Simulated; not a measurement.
`BCO[SiH3]` + `[BH2][AlH][OH]` → `B[O][AlH][BH2]` + `CO[SiH3]`  (ligand exchange at a B–C bond)

Calculated with an electronic-structure code (gas phase, PBE0-D4/def2-TZVP geometries, no zero-point term in ΔE). CCSD(T)/CBS is the MP2 limit (def2-TZVPP, def2-QZVPP) plus CCSD(T) − MP2 in def2-TZVPP, frozen cores. DFT in def2-TZVPP. B3LYP here is the variant with VWN-RPA as its local correlation; programs differ in this. One conformer a species, not always the lowest.

| level | ΔE (kcal/mol) |
| --- | --- |
| PBE0-D4 | -33.1 |
| r2SCANh-D4 | -34.0 |
| BHLYP-D4 | -35.8 |
| ωB97X-V | -33.6 |
| B2PLYP | -35.1 |
| B3LYP | -35.3 |
| CAM-B3LYP | -35.3 |
| HF/def2-TZVPP | -37.1 |

(1) What does CCSD(T)/CBS give? (Estimate.)

Largest T1 diagnostic among the species: 0.014.

## Answers

(1) The program gave: -33.7 kcal/mol. The listed levels differ from it by 0.6, -0.3, -2.1, 0.1, -1.4, -1.6, -1.6, -3.4 kcal/mol.

From BLYP to BHLYP (50 % exact exchange), in def2-TZVPP and without D4, ΔE moves by −0.9 kcal/mol. Leaving LDA and LC-ωPBE aside and taking each functional with its dispersion term where it has one, the values, not all of them listed here, spread over 3.6 kcal/mol, from BHLYP-D4 to revPBE-D4. At CCSD(T), def2-SVP lies −5.1 kcal/mol from the extrapolated value and def2-TZVPP −0.5 kcal/mol.

CCSD(T)/CBS has its own doubt, a few kJ/mol and more with outer-core shells, so smaller differences from it don't rank the levels.

Wall-clock times of runs on species here (7 to 11 atoms): CCSD(T)/def2-SVP single point (4 runs), 0.9 to 3.4 s each; BHLYP-D4/def2-TZVPP single point (4 runs), 1.9 to 3.7 s each; wB97X-V/def2-TZVPP single point (4 runs), 5.5 to 7.5 s each; PBE0-D4/def2-TZVP vibrational analysis (4 runs), 46 s to 2.1 min each. They ran on 2 threads of various Arm Neoverse and Intel Xeon processors (where recorded). Some hosts were shared, and the program was a development build.
